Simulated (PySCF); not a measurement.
PySCF input:

```python
from pyscf import gto, scf, dft

mol = gto.M(
    atom='''
    Al   -0.04037321   -0.69294089   -0.17704823
    O     1.07995207    0.57144443   -0.81300062
    H     0.97256644    1.45638026   -0.44126274
    O    -1.03343149    0.22700596    1.01700681
    H    -0.81987926    1.16424813    1.11084024
    ''',
    basis='def2-tzvpd',
    charge=-1,
    spin=0,
    verbose=4,
)

mf = dft.RKS(mol, xc='tpssh').density_fit(auxbasis='def2-universal-jkfit')
mf.grids.level = 3
mf.conv_tol = 1e-9
mf.max_cycle = 100
mf.max_memory = 1500
mf.kernel()
if not mf.converged:
    mf = mf.newton()
    mf.kernel(mf.make_rdm1())
mf.analyze()
```

**Question.** Which total energy does the run end on?

**Answer.** -394.28110 Eh (TPSSh/def2-TZVPD).
